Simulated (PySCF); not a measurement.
¹⁵N shieldings along a series

GIAO PBE0/pcSseg-1 on GFN2-xTB geometries (PySCF 2.14, gas phase, non-relativistic):

| SMILES | Hirshfeld charge (e) of N | σ(N) (ppm) |
| --- | --- | --- |
| CCCN[SiH2]OC | -0.244 | 241.6 |
| CO[SiH2]NC1CCC1 | -0.247 | 219.5 |
| CO[SiH2]NC(C)=O | -0.205 | 140.8 |
| CO[SiH2]NC(C)C | -0.241 | 210.4 |
| CO[SiH2]NC1CC1 | -0.240 | 220.5 |
| CO[SiH2]Nc1ccccc1 | -0.212 | 190.2 |
| CO[SiH2]NC(C)(C)C | -0.242 | 202.1 |
| CCN[SiH2]OC | -0.246 | 223.7 |

(1) Fit σ(N) as a line in the Hirshfeld charge of N. How well does it hold?

(2) A further member, `C=CCN[SiH2]OC`, has x = -0.247. What does the line predict, and what does the calculation give?

## Answers

(1) σ = -176.1 − 1628.8 x, with x in e; correlation -0.88, rms deviation 13.7 ppm, largest 21.0 ppm at `CO[SiH2]Nc1ccccc1`. A charge says how many electrons sit at the atom, not how easily they circulate, so such a line holds only within like compounds.

(2) The line gives 226.2 ppm; the calculation 241.6 ppm, a difference of 15.4 ppm, within the usual scatter of the fit.

Cost: 9 timed runs behind this (PBE0/pcSseg-1 NMR shielding; inputs of 16 to 23 atoms) took 30 s to 1.9 min of wall time each (median 54 s), on one thread of Arm Neoverse N1 or Arm Neoverse V1. The hosts were shared with other jobs.
